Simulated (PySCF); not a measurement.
Isomers of C8H12, one GFN2-xTB conformer each. Single-point energies are computed at PBE0/pcSseg-1 (PySCF, gas phase, no added dispersion term), electronic only.

| SMILES | GFN2-xTB relative energy (kcal/mol) |
| --- | --- |
| C=C/C=C\C/C=C/C | 33.5 |
| C=CCCCC1=CC1 | 58.9 |
| CC1(C)[C@@H]2[C@@H]3C[C@H]1[C@@H]32 | 16.9 |
| C=CC#CC(C)(C)C | 32.6 |
| CCCC1=CC=CC1 | 0.2 |
| CC1=CCC=C[C@H]1C | 0.0 |
| C1CC([C@@H]2[C@@H]3C[C@@H]32)C1 | 35.8 |

Conformers: `[CH2:1]=[CH:2]/[CH:3]=[CH:4]\[CH2:5]/[CH:6]=[CH:7]/[CH3:8]` with C1–C2–C3–C4 178°, C3–C4–C5–C6 113°, C4–C5–C6–C7 116°; `[CH2:1]=[CH:2][CH2:3][CH2:4][CH2:5][C:6]1=[CH:7][CH2:8]1` with C1–C2–C3–C4 -120°, C2–C3–C4–C5 180°, C3–C4–C5–C6 180°, C4–C5–C6–C7 0°; `[CH3:1][CH2:2][CH2:3][C:4]1=[CH:5][CH:6]=[CH:7][CH2:8]1` with C1–C2–C3–C4 -179°, C2–C3–C4–C5 107°; `[CH3:1][C:2]1=[CH:3][CH2:4][CH:5]=[CH:6][C@H:7]1[CH3:8]` with C2–C3–C4–C5 19°, C3–C4–C5–C6 -18°, C5–C6–C7–C8 -99°, C1–C2–C7–C6 158°; `[CH2:1]1[CH2:2][CH:3]([C@@H:4]2[C@@H:5]3[CH2:6][C@H:7]23)[CH2:8]1` with C2–C3–C4–C5 166°, C8–C1–C2–C3 -11°, C1–C2–C3–C4 129°, C3–C4–C5–C6 -65°, C4–C5–C6–C7 -48°.

**Question.** What does PBE0/pcSseg-1 give for the same structures?

**Answer.** 
```csv
SMILES,PBE0/pcSseg-1 E (Eh),PBE0/pcSseg-1 (kcal/mol),GFN2-xTB (kcal/mol),point group
CC1=CCC=C[C@H]1C,-311.62492,0.0,0.0,C1
CCCC1=CC=CC1,-311.62262,1.4,0.2,C1
C=C/C=C\C/C=C/C,-311.58725,23.6,33.5,C1
C=CC#CC(C)(C)C,-311.56999,34.5,32.6,Cs
CC1(C)[C@@H]2[C@@H]3C[C@H]1[C@@H]32,-311.56808,35.7,16.9,C1
C1CC([C@@H]2[C@@H]3C[C@@H]32)C1,-311.54830,48.1,35.8,Cs
C=CCCCC1=CC1,-311.53611,55.7,58.9,C1
```

Both levels put the same isomer lowest; measured from each level's own lowest isomer, the values differ by up to 18.8 kcal/mol (CC1(C)[C@@H]2[C@@H]3C[C@H]1[C@@H]32: 16.9 against 35.7). As drawn, the highest has a three-membered ring, which the lowest lacks. Neighbours under 2.5 kcal/mol apart (CC1=CCC=C[C@H]1C and CCCC1=CC=CC1; C=CC#CC(C)(C)C and CC1(C)[C@@H]2[C@@H]3C[C@H]1[C@@H]32) can change places with a better method, another conformer or zero-point energy.

**Question.** Which frontier levels, dipoles and rotational constants go with these structures?

**Answer.** 
```csv
SMILES,"HOMO (eV, PBE0/pcSseg-1)",LUMO (eV),dipole (D),"A, B, C (MHz)"
CC1=CCC=C[C@H]1C,-6.63,0.69,0.27,"2811, 2087, 1422"
CCCC1=CC=CC1,-6.03,-0.36,0.76,"6017, 1034, 948.4"
C=C/C=C\C/C=C/C,-6.50,-0.75,0.63,"6966, 677.6, 660.5"
C=CC#CC(C)(C)C,-6.71,-0.59,0.56,"4121, 938.3, 917.8"
CC1(C)[C@@H]2[C@@H]3C[C@H]1[C@@H]32,-7.09,1.61,0.20,"3586, 2178, 1870"
C1CC([C@@H]2[C@@H]3C[C@@H]32)C1,-6.89,1.58,0.60,"5572, 1244, 1173"
C=CCCCC1=CC1,-6.85,0.42,0.65,"8309, 691.5, 665.2"
```

**Question.** As an exercise, what shares would exp(−E/RT) give at 1000 K from these electronic energies alone (no entropy, no degeneracies)?

**Answer.** RT = 1.987 kcal/mol: CC1=CCC=C[C@H]1C 67.4 %, CCCC1=CC=CC1 32.6 %, C=C/C=C\C/C=C/C under 0.1 %, C=CC#CC(C)(C)C under 0.1 %, CC1(C)[C@@H]2[C@@H]3C[C@H]1[C@@H]32 under 0.1 %, C1CC([C@@H]2[C@@H]3C[C@@H]32)C1 under 0.1 %, C=CCCCC1=CC1 under 0.1 %.

Run times: 7 timed runs behind this (PBE0/pcSseg-1 NMR shielding; inputs of 20 atoms) took 22 to 96 s of wall time each (median 29 s), on one thread of AMD EPYC (where recorded). Some hosts were shared, so the times are rough.
